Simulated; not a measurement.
**Four-centre ligand exchange**

Start structure (CH$_{8}$FNSi, closed shell), relaxed at PBE0-D4/def2-TZVP:

```
12
angstrom
Si -0.8967 0.0529 -0.3773
N -0.1385 -1.3455 0.3791
H -1.6501 -0.3241 -1.6080
H -1.8658 0.5592 0.6267
C 0.4296 1.2878 -0.7787
H 0.8638 -0.7115 1.5517
F 1.4452 -0.2758 2.1798
H -0.7765 -1.9871 0.8330
H 0.4752 -1.8853 -0.2192
H 0.9838 1.5499 0.1251
H 1.1353 0.8835 -1.5092
H -0.0053 2.1959 -1.2030
```

The step: CH₇NSi ([CH3][SiH2][NH2]) + HF → CH₅FSi ([CH3][SiH2][F]) + NH₃; bonds formed: Si1–F7, N2–H6; bonds broken: Si1–N2, H6–F7. Basis: def2-TZVPP and def2-QZVPP; cores frozen in the correlated methods. Extrapolation: Hartree–Fock as exp(−7.88 √X), correlation as X^−2.97. Energies below are by CCSD(T) at an estimated basis limit (MP2 extrapolated from triple and quadruple zeta, plus CCSD(T) − MP2 in triple zeta).

(1) What are the electronic barrier and the energy of the step, from the start structure to the end structure? (An estimate is asked for; the value comes from the calculation.)

No T1 diagnostic of these runs exceeds 0.012.

Answers

(1) The calculation gives: Barrier 78.4 kJ/mol; step energy -58.5 kJ/mol (downhill); reverse barrier, their difference, 137.0 kJ/mol. Barrier and step energy count from the start structure, the reverse barrier from the end structure.

The saddle point: One imaginary mode of 514i cm⁻¹.
```json
{"pair": "Si1–F7", "start (Å)": "3.48", "saddle (Å)": "2.17", "end (Å)": "1.61"}
{"pair": "N2–H6", "start (Å)": "1.67", "saddle (Å)": "1.15", "end (Å)": "1.01"}
{"pair": "Si1–N2", "start (Å)": "1.76", "saddle (Å)": "1.87", "end (Å)": "3.38"}
{"pair": "H6–F7", "start (Å)": "0.96", "saddle (Å)": "1.29", "end (Å)": "2.39"}
```

Zero-point energy (harmonic, PBE0-D4): ZPE is 244.5 kJ/mol at the start and 241.5 kJ/mol at the saddle, so the barrier goes from 78.4 to 75.4 kJ/mol.

Steps of this kind, hydrogen fluoride cutting a network bond, underlie vapour etching and the fluorination step of atomic layer etching.

Labels in which every atom is bracketed show which atoms are joined, not bond orders.

For scale, one of the runs: CCSD(T)/def2-TZVPP, 247 basis functions, launched by `dft run in.yaml --threads 4 --pin off --events-out ev --progress --plain --max-ram 9574MiB`. The run took 2.1 min on 4 CPU threads of an Arm Neoverse V1 (shared host), with 5.2 GiB of host memory at its peak.
